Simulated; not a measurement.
`N=C[SiH2][SiH2]N` + CH₄ → `C[SiH2][SiH2]C=N` + NH₃  (formal exchange of groups at the Si–N bond)

Calculated with an electronic-structure code (gas phase, PBE0-D4/def2-TZVP geometries, no zero-point term in ΔE). CCSD(T)/CBS adds triple-zeta CCSD(T) − MP2 to the extrapolated MP2 energy (def2 sets, frozen cores). This one scheme is used for every species. DFT in def2-TZVPP. B3LYP here is the variant with VWN-RPA as its local correlation; programs differ in this. Each species was taken in one conformer, which may not be the lowest.

`N=C[SiH2][SiH2]N`:

```xyz
13

N     1.827   -0.424   -0.594
C     1.132   -1.445   -0.292
Si   -0.664   -1.226    0.289
Si   -1.050    1.054    0.668
N    -0.315    1.883   -0.643
H     2.768   -0.682   -0.899
H     1.548   -2.462   -0.368
H    -0.842   -2.064    1.511
H    -1.536   -1.811   -0.769
H    -2.511    1.345    0.683
H    -0.548    1.380    2.041
H     0.620    1.574   -0.877
H    -0.429    2.878   -0.751
```

CH₄:

```xyz
5

C     0.000    0.000    0.000
H     0.442   -0.923   -0.373
H     0.680    0.830   -0.190
H    -0.175   -0.088    1.072
H    -0.946    0.181   -0.509
```

`C[SiH2][SiH2]C=N`:

Z-matrix (Å, degrees):
```
C
Si 1 1.873
H 1 1.092 2 110.9
H 1 1.091 2 109.3 3 -119.7
H 1 1.092 2 110.7 3 120.2
Si 2 2.340 1 111.7 3 59.9
H 2 1.489 1 111.2 3 -179.2
H 2 1.493 1 110.6 3 -60.2
C 6 1.896 2 108.5 1 59.0
H 6 1.493 2 112.8 1 -60.2
H 6 1.492 2 113.0 1 178.9
N 9 1.271 6 118.5 2 -4.5
H 9 1.101 6 119.8 2 175.5
H 12 1.023 9 111.8 6 -180.0
```

NH₃:

Z-matrix (Å, degrees):
```
N
H 1 1.013
H 1 1.013 2 107.1
H 1 1.013 2 107.1 3 -114.5
```

(1) Is it downhill or uphill in electronic energy at CCSD(T)/CBS, and by how much? (Best estimate.)

(2) What do these levels give: PBE-D4, r2SCAN-D4, ωB97M-V, B2PLYP, PBE, B3LYP, HF/def2-TZVPP, CCSD/def2-TZVPP, CCSD(T)/def2-TZVPP, HF/def2-QZVPP, MP2/CBS(def2), CCSD/CBS(def2)? (Best estimate.)

Largest T1 diagnostic among the species: 0.013.

Answers

(1) Computed: Uphill: ΔE = +12.2 kcal/mol.

(2) Computed: PBE-D4 11.3, r2SCAN-D4 12.4, ωB97M-V 12.3, B2PLYP 13.2, PBE 11.3, B3LYP 13.2, HF/def2-TZVPP 14.2, CCSD/def2-TZVPP 12.3, CCSD(T)/def2-TZVPP 12.1, HF/def2-QZVPP 14.3, MP2/CBS(def2) 12.7, CCSD/CBS(def2) 12.4 kcal/mol.

In def2-TZVPP, CCSD(T) changes the Hartree–Fock value by −2.1 kcal/mol (the triples alone add −0.2 kcal/mol) and MP2 changes it by −1.6 kcal/mol.

Wall times of runs on species here (4 to 14 atoms): B97M-V/def2-TZVPP single point (2 runs), 1 to 1.2 s each on 2 threads; PBE0-D4/def2-TZVPP single point (4 runs), 0.25 to 4.8 s each on 2 to 4 threads; PBE0-D4/def2-TZVP vibrational analysis (2 runs), 1.7 to 7.5 s each on 2 threads; CCSD(T)/def2-QZVPP single point (2 runs), 4.8 to 10 s each on 2 threads; PBE0-D4/def2-TZVP relaxation (4 runs), 0.85 to 45 s each on 2 to 4 threads; CCSD(T)/def2-TZVPP single point (4 runs), 0.55 s to 15 min each on 2 to 4 threads. They ran on AMD EPYC 7R13 or Arm Neoverse V1 (where recorded). Some hosts were shared, so the times are rough. The program was a development build.
